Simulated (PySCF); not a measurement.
Compound: C5H12OSi2.
SMILES with atom numbers: `[CH3:1][SiH2:2][C@@H:3]1[CH2:4][C:5](=[O:6])[C@@H:7]1[SiH3:8]`

Structure used (GFN2-xTB), in Å, numbered top down from 1:
```xyz
20
C5H12OSi2 angstrom
C      2.9575   -0.0650    0.5856
Si     1.1398   -0.3431    1.0578
C      0.1429   -0.4659   -0.5583
C      0.0317    0.8059   -1.4282
C     -1.4382    0.4982   -1.6041
O     -2.2950    0.9365   -2.3219
C     -1.4031   -0.5752   -0.5621
Si    -2.4055   -0.0247    0.9661
H      3.0830    0.8392   -0.0035
H      3.3507   -0.8926    0.0019
H      3.5766    0.0330    1.4718
H      0.6580    0.7879    1.8603
H      0.9945   -1.5955    1.8095
H      0.5563   -1.2790   -1.1630
H      0.1879    1.7362   -0.8817
H      0.6191    0.8404   -2.3447
H     -1.8036   -1.5357   -0.8917
H     -2.0574    1.3519    1.3187
H     -2.0790   -0.9302    2.0681
H     -3.8214   -0.1115    0.6163
```

Probes without a nucleus sit at each ring's centroid and 1 Å off its mean plane on both sides; NICS is minus the shielding there, NICSzz its component along the normal. Level: GIAO PBE0/pcSseg-1 (PySCF, non-relativistic, gas phase) on the GFN2-xTB geometry, one conformer.

Ring bond lengths (Å), with Mayer bond orders in brackets: C3–C4 1.545 (1.01), C4–C5 1.512 (0.99), C5–C7 1.496 (0.96), C7–C3 1.550 (0.97).

Task: Give the NICS values of each ring in ppm.

Result: 
```tsv
ring	type	NICS(0)	NICS(1), two faces	NICS(1)zz, two faces	rms pucker (Å)	centre to ring atoms, mean (Å)
C3–C4–C5–C7	4-membered carbocycle; formal bonds all single	5.8	-1.7 / -0.4	1.5 / -0.7	0.07	1.08
```

Task: What can be read from them?

Result: 
- C3–C4–C5–C7: mean NICS(1)zz 0.4 ppm, near zero. C3, C4, C7 have four or more neighbours, so the value isn't read as a sign of a π ring current. NICS(0) lies 7 ppm above the mean NICS(1).

Task: What is the mean of the two in-plane components of NICS at the second NICS(1) probe listed for ring C3–C4–C5–C7, 1 Å off the ring?

Result: The isotropic value is a third of the trace: (3 × -0.4 − (-0.7))/2 = -0.3 ppm.

Task: List the ring angles and the Hirshfeld charges of the ring atoms.

Result: 
- C3–C4–C5–C7: C3 89.1° (-0.114 e), C4 88.2° (-0.080 e), C5 92.4° (+0.158 e), C7 88.5° (-0.121 e); sum 358.3° against 360° for a flat convex ring.

Task: What are the shieldings of the ring atoms and their hydrogens in the same run (means over atoms taken as equivalent)?

Result: 
```
atoms                    environment  σ isotropic (ppm)  principal values of the symmetric part, first atom (ppm)
   C3    sp3 carbon bound to silicon              175.9                                       160.0, 182.4, 185.2
   C4  sp3 carbon next to a carbonyl              137.2                                       101.3, 147.9, 162.3
   C5         ketone carbonyl carbon              -26.2                                       -116.6, -58.1, 96.1
   C7    sp3 carbon bound to silicon              138.3                                       105.2, 141.3, 168.4
  H14               methine hydrogen              29.92                                          25.7, 28.1, 35.9
  H15             methylene hydrogen              28.64                                          25.5, 27.7, 32.7
  H16             methylene hydrogen              28.55                                          24.3, 27.2, 34.2
  H17               methine hydrogen              28.41                                          24.3, 27.8, 33.2
```

A run of the PBE0/pcSseg-1 NMR shielding calculation behind this (20 atoms in its input) took 66 s of wall time on one thread of Arm Neoverse N1, with a peak memory of 0.96 GiB. The host was shared with other jobs, which can slow a run.
